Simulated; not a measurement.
Reactions of `CC(O)[SeH]`.

Isolated molecules relaxed with PBE0-D4/def2-TZVP; ΔE leaves out vibrations. CCSD(T)/CBS is the MP2 limit (def2-TZVPP, def2-QZVPP) plus CCSD(T) − MP2 in def2-TZVPP, frozen cores. This one scheme is used for every species. Functionals use def2-TZVPP. def2 core potentials past Kr. For Se, Te outer-core shells are correlated without core-valence functions, which leaves a few kJ/mol of doubt a bond. Scalar relativity is left out up to krypton. One conformer a species, not always the lowest.

| reaction | ωB97M-V (kcal/mol) |
| --- | --- |
| `CC(O)[SeH]` + `F[SiH]1CO1` → `F[Si]1([SeH])CO1` + `CCO` | -25.8 |
| `CC(O)[SeH]` + H₂O → `OC(O)[SeH]` + CH₄ | 2.7 |
| `CC(O)[SeH]` + `[Cl][AlH][Cl]` → `[Cl][Al]([Cl])[SeH]` + `CCO` | -38.1 |
| `CC(O)[SeH]` + `CBN` → `CBNC` + `OC[SeH]` | 8.7 |
| `CC(O)[SeH]` + `BNC` → `BN(C)C` + `OC[SeH]` | 6.5 |
| `CC(O)[SeH]` + H₂Te → `CC([SeH])[TeH]` + H₂O | -9.2 |
| `CC(O)[SeH]` + H₂ → `CC[SeH]` + H₂O | -24.1 |

Q: Give the CCSD(T)/CBS values in the same order. (Estimate.)

A: the program gave: -25.7, 5.3, -38.8, 9.1, 6.6, -13.7, -25.5 kcal/mol.

Largest T1 diagnostic: 0.013, for `F[SiH]1CO1`.

Wall-clock times of runs on species here (2 to 12 atoms): PBE0-D4/def2-TZVPP single point (18 runs), 0.05 to 8.5 s each; PBE0-D4/def2-TZVP vibrational analysis (16 runs), 0.15 s to 5 min each. They ran on 2 to 4 threads of various AMD EPYC, Arm Neoverse and Intel Xeon processors (where recorded). Some hosts were shared with other jobs. The program was a development build.
